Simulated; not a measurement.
Values are calculated unless marked as measured or tabulated.
All-electron atom: At III in [Xe] 4f13 5d10 6p6 (not the ground configuration).

Code: a radial shooting solver on a logarithmic mesh with Libxc functionals. Model: scalar-relativistic Kohn-Sham, PBEsol, spin-polarised, spherical densities, finite nucleus; open shells are filled with parallel spins first (spin-orbit coupling, left out, can overturn this in heavy ions); Fermi nuclear charge, rms radius 5.5391 fm.

Energy parts (Ry):
| part | energy |
|---|---|
| total | -45688.8720 |
| kinetic | 52157.7974 |
| electron-nucleus | -114217.9619 |
| Hartree | 17177.2819 |
| exchange-correlation | -805.9894 |

Orbitals (lengths in bohr, moments of r in powers of bohr; r(90%) holds 90 % of the orbital's charge):
orbital  occ.  eigenvalue (Ry)   <1/r>       <r^4>  r(90%)      <r^2>
1s down     1        -7046.419   107.2   2.957e-07  0.0281  0.0003254
1s up       1        -7046.419   107.2   2.957e-07  0.0281  0.0003254
2s up       1        -1280.523   25.20  0.00004202   0.100   0.004914
2s down     1        -1280.520   25.20  0.00004202   0.100   0.004914
2p up       3        -1090.238   21.85  0.00003572  0.0961   0.004238
2p down     3        -1090.235   21.85  0.00003572  0.0961   0.004238
3s up       1        -315.3066   9.333    0.001497   0.244    0.03153
3s down     1        -315.2361   9.334    0.001497   0.244    0.03153
3p up       3        -261.2939   8.370    0.001699   0.252    0.03295
3p down     3        -261.2212   8.372    0.001698   0.252    0.03294
3d up       5        -208.5514   7.831    0.001305   0.237    0.02732
3d down     5        -208.4950   7.833    0.001304   0.237    0.02731
4s up       1        -76.81160   4.052     0.03152   0.519     0.1482
4s down     1        -76.70232   4.051     0.03154   0.519     0.1483
4p up       3        -59.04503   3.627     0.04242   0.560     0.1702
4p down     3        -58.94142   3.626     0.04247   0.560     0.1702
4d up       5        -39.25253   3.275     0.05498   0.599     0.1880
4d down     5        -39.15188   3.273     0.05510   0.600     0.1882
4f up       7        -17.65286   2.916     0.07442   0.645     0.2003
4f down     6        -17.54647   2.913     0.07491   0.646     0.2008
5s up       1        -16.22207   1.770      0.6494    1.10     0.6771
5s down     1        -16.18939   1.768      0.6517    1.10     0.6783
5p up       3        -10.97192   1.532       1.087    1.26     0.8658
5p down     3        -10.94897   1.530       1.091    1.26     0.8675
5d up       5         -5.08219   1.224       2.715    1.58      1.316
5d down     5         -5.06874   1.222       2.729    1.58      1.320
6p up       3         -1.93661  0.5763       44.34    3.18      5.482
6p down     3         -1.93390  0.5756       44.52    3.18      5.493

The highest occupied level is 6p down at -26.312 eV. The electron density at the nucleus is 3.801e+06 e/bohr^3 (large components only). Spin moment in Bohr magnetons: 1. The spin density at the nucleus is -0.16 e/bohr^3 (1s 0.00, 2s -1.92, 3s -15.90, 4s 7.87, 5s 9.79).

Run time: the run behind this took 0.27 s on one thread of Arm Neoverse V2. The host was shared with other jobs, which can slow a run.
